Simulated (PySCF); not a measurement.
At⁺ (astatine, charge +1): UHF calculation

Configuration: [Xe] 4f14 5d10 6s2 6p4, high-spin 3P determinant. Computed with PySCF 2.14 in def2-SVP with the def2 core potential (60 electrons), with a scalar-relativistic core potential.

```json
{
 "Total energy": "-261.021712 hartree",
 "One-electron energy": "-446.3805 hartree",
 "Hartree (Coulomb) energy": "203.4701 hartree",
 "Exchange energy": "-18.1113 hartree",
 "⟨S²⟩": "2.0056",
 "⟨L²⟩": "2.014",
 "Sum of ⟨r⟩": "32.38 bohr",
 "Sum of ⟨r²⟩": "58.36 bohr²",
 "Traceless quadrupole moment −½Σ⟨3z² − r²⟩ along its main axis": "-3.04 e·bohr²",
 "Time after the integrals": "0.14 s of wall time on 1 thread of Neoverse-N1 (shared host)"
}
```

```tsv
shell	electrons	mean orbital energy (hartree)	spread (hartree)	rms radius, mean of both spins (bohr)
5s α	1	-8.15252	0	0.851
5s β	1	-8.13395	0	0.851
5p α	3	-5.44074	0.02709	0.960
5p β	3	-5.42534	0.00908	0.960
5d α	5	-2.16242	0.03123	1.20
5d β	5	-2.14586	0.01862	1.20
6s α	1	-1.32154	0	2.09
6s β	1	-1.15208	0	2.09
6p α	3	-0.71070	0.05476	2.66
6p β	1	-0.63109	0	2.66
```

Energies and moments cover only the electrons outside the core potential. Spin-orbit coupling is strong in this species (close to jj coupling), so the high-spin LS determinant is a model state, not a physical level.
